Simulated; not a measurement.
Reactions of CH₃F₃SSi (`F[Si](F)(F)CS`).

Gas-phase electronic energies from the program, PBE0-D4/def2-TZVP geometries. CCSD(T)/CBS adds triple-zeta CCSD(T) − MP2 to the extrapolated MP2 energy (def2 sets, frozen cores). This one scheme is used for every species. No spin–orbit coupling; open shells (•) take unrestricted orbitals. Elements past krypton have def2 core potentials. For Se, Sn outer-core shells are correlated without core-valence functions, which leaves a few kJ/mol of doubt a bond. Scalar relativity is left out up to krypton. Each species was taken in one conformer, which may not be the lowest.

Problem. Order these by ΔE at CCSD(T)/CBS, lowest first. (Best estimate.)
A. `F[Si](F)(F)CS` + H₂ → `C[Si](F)(F)F` + H₂S
B. `F[Si](F)(F)CS` + `[OH][SnH3]` → `SC[O][SnH3]` + `F[SiH](F)F`
C. `F[Si](F)(F)CS` → `[CH2]` (triplet) + `F[Si](F)(F)S`
D. `F[Si](F)(F)CS` + CH₃OH → `CO[Si](F)(F)F` + CH₃SH
E. `F[Si](F)(F)CS` + `CO[SiH2]C` → `CO[SiH2]CC[Si](F)(F)F` + H₂S
F. `F[Si](F)(F)CS` + H₂Se → `F[Si](F)(F)[SeH]` + CH₃SH
G. `F[Si](F)(F)CS` + `N=CBO` → `OB/C=N/CS` + `F[SiH](F)F`
H. `F[Si](F)(F)CS` → `[CH2][Si](F)(F)F`• + `[SH]`•

Solution. D (-116.9 kJ/mol), A (-94.4 kJ/mol), F (-55.4 kJ/mol), E (-11.2 kJ/mol), G (+54.4 kJ/mol), B (+64.6 kJ/mol), H (+310.8 kJ/mol), C (+366.6 kJ/mol).

Largest T1 diagnostic: 0.014, for `N=CBO`.

Wall-clock times of runs on species here (2 to 18 atoms): PBE0-D4/def2-TZVP relaxation (20 runs), 0.15 to 64 s each on 2 to 4 threads, plus one NVIDIA H100 GPU for one of the runs; PBE0-D4/def2-TZVP vibrational analysis (16 runs), 0.15 s to 1.8 min each on 2 to 4 threads. They ran on various AMD EPYC, Arm Neoverse and Intel Xeon processors (where recorded). Some hosts and some GPUs were shared, and the program was a development build.
